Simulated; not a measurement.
No20+, configuration [Hg] 5f2 (the NIST ground configuration). Calculated with a radial shooting solver on a logarithmic mesh with Libxc functionals: scalar-relativistic Kohn-Sham, PBEsol, spin-polarised, spherical densities, finite nucleus; open shells are filled with parallel spins first (spin-orbit coupling, left out, can overturn this in heavy ions); Fermi nuclear charge, rms radius 5.9 fm (estimated from 0.836 A^(1/3) + 0.57 fm).

Radial electron density D(r) = 4 pi r^2 rho(r):

```
   r/bohr * D(r) (the largest magnitude, 202, reaches the edge; | marks zero)
0.0006522 |     *
0.0008561 |        *
 0.001133 |           *
 0.001487 |               *
 0.001967 |                    *
 0.002603 |                          *
 0.003417 |                                *
 0.004521 |                                     *
 0.005934 |                                        *
 0.007851 |                                        *
  0.01039 |                                      *
  0.01363 |                                   *
  0.01804 |                                     *
  0.02368 |                                             *
  0.03133 |                                                      *
  0.04146 |                                                      *
  0.05441 |                                              *
    0.072 |                                             *
   0.0945 |                                                     *
    0.125 |                                                 *
   0.1654 |                                   *
   0.2172 |                                      *
   0.2873 |                                     *
   0.3771 |                    *
    0.499 |             *
   0.6603 |           *
   0.8667 |     *
    1.147 | *
    1.505 *
    1.991 *
    2.635 *
```

D(r) has 4 maxima, at r = 0.00685, 0.0362, 0.103, 0.249 bohr, and minima at 0.0145, 0.0639, 0.178 bohr, inside which lie 1.80, 10.66, 30.08 electrons.

Cost: the calculation behind this took 0.51 s on one thread (processor not recorded).
